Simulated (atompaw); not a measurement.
## Cutoff test, neptunium, PAW (atompaw)

* Element: neptunium
* Generator: atompaw 4.2.0.5
* Type: PAW
* Functional: PBE
* Relativity: scalar-relativistic
* Frozen core: [Xe] 4f14 5d10
* Valence charge: 15
* Reference configuration: 5f4 6s2 6p6 6d1.5 7s1.5 7p0
* Partial waves: 6s (bound): rc 2.60 bohr; 7s (bound): rc 3.00 bohr; 6p (bound): rc 3.00 bohr; 7p (bound, empty): rc 2.70 bohr; 6d (bound): rc 3.00 bohr; 6d channel at 3.55 Ry: rc 3.00 bohr; 5f (bound): rc 3.00 bohr; 5f channel at 2.35 Ry: rc 1.55 bohr
* Local potential: bessel scheme, radius 2.65 bohr
* Core correction: smooth core density matched at 2.40 bohr
* Augmentation charge: sinc compensation charge, radius 2.80 bohr; PAW radius 3.00 bohr; waves and projectors: custom rrkj gramschmidtortho

The pseudo-atom Hamiltonian at the reference potential is diagonalised in spherical Bessel functions j_l(qr) that vanish at 20 bohr, with q² up to the cutoff. All-electron valence levels (Ry): 6s -3.6385, 7s -0.3041, 6p -1.7333, 7p -0.0791, 6d -0.1489, 5f -0.2829.

**Question.** How do the lowest levels (Ry) of each channel move with the cutoff, and are there ghosts?

**Answer.**

```tsv
cutoff (Ry)	s #1	s #2	s #3	p #1	p #2	d #1	f #1	f #2	Σ f·Δε (mRy)
8	-3.6373	-0.3040	-0.0029	-1.7315	-0.0691	-0.1444	-0.2094	0.0926	313.6
10	-3.6379	-0.3041	-0.0029	-1.7331	-0.0717	-0.1484	-0.2611	0.0925	90.4
12	-3.6381	-0.3041	-0.0029	-1.7331	-0.0746	-0.1488	-0.2786	0.0924	19.5
15	-3.6383	-0.3041	-0.0029	-1.7332	-0.0783	-0.1488	-0.2826	0.0924	1.8
18	-3.6385	-0.3041	-0.0029	-1.7333	-0.0789	-0.1489	-0.2827	0.0924	1.1
21	-3.6385	-0.3041	-0.0029	-1.7333	-0.0789	-0.1489	-0.2828	0.0924	0.7
25	-3.6385	-0.3041	-0.0029	-1.7333	-0.0790	-0.1489	-0.2828	0.0924	0.2
30	-3.6385	-0.3041	-0.0029	-1.7333	-0.0790	-0.1489	-0.2828	0.0924	0.2
400	-3.6385	-0.3041	-0.0029	-1.7333	-0.0790	-0.1489	-0.2829	0.0923	0.0
```

Result: no extra level below or beside the all-electron valence levels (s, p, d, f tested); 10 mRy is reached at 15 Ry and 1 mRy at 21 Ry.

The atompaw run behind this took 13 s on one thread (processor not recorded).
